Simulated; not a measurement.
Cl IV, 14 electrons, occupied as [Ne] 3s2 3p2.

Calculated with a radial shooting solver on a logarithmic mesh with Libxc functionals: non-relativistic Kohn-Sham, TPSS, spin-polarised, spherical densities, point nucleus; open shells are filled with parallel spins first; meta-GGA in the generalised Kohn-Sham scheme.

Energy parts (eV):
| part | energy |
|---|---|
| total | -12445.544 |
| kinetic | 12432.605 |
| electron-nucleus | -29004.364 |
| Hartree | 4860.378 |
| exchange-correlation | -734.163 |

Orbitals (lengths in bohr, moments of r in powers of bohr; r(max) is where P^2 peaks; r(90%) holds 90 % of the orbital's charge):
| orbital | occ. | eigenvalue (eV) | r(max) | r(90%) |
|---|---|---|---|---|
| 1s up | 1 | -2795.956 | 0.05992 | 0.163 |
| 1s down | 1 | -2795.471 | 0.05991 | 0.163 |
| 2s up | 1 | -297.7906 | 0.3623 | 0.694 |
| 2s down | 1 | -297.3897 | 0.3625 | 0.694 |
| 2p up | 3 | -237.4533 | 0.3012 | 0.674 |
| 2p down | 3 | -236.8427 | 0.3015 | 0.673 |
| 3s up | 1 | -60.4567 | 1.228 | 2.06 |
| 3s down | 1 | -56.7476 | 1.232 | 2.09 |
| 3p up | 2 | -46.5184 | 1.301 | 2.27 |
| 3p down | 0 | -43.0816 | 1.319 | 2.33 |
| 3d up | 0 | -26.8590 | 1.446 | 2.84 |
| 3d down | 0 | -24.1768 | 1.507 | 3.00 |
| 4s up | 0 | -20.5254 | 3.107 | 4.69 |

The highest occupied level is 3p up at -46.518 eV. The electron density at the nucleus is 3229 e/bohr^3. Virial ratio -V/T = 2.00104. The spin density at the nucleus is 0.0248 e/bohr^3 (1s -0.1911, 2s 0.1505, 3s 0.0654), a Fermi contact field of 1.3 T.

Timing: the calculation behind this took 0.15 s on one thread (processor not recorded).
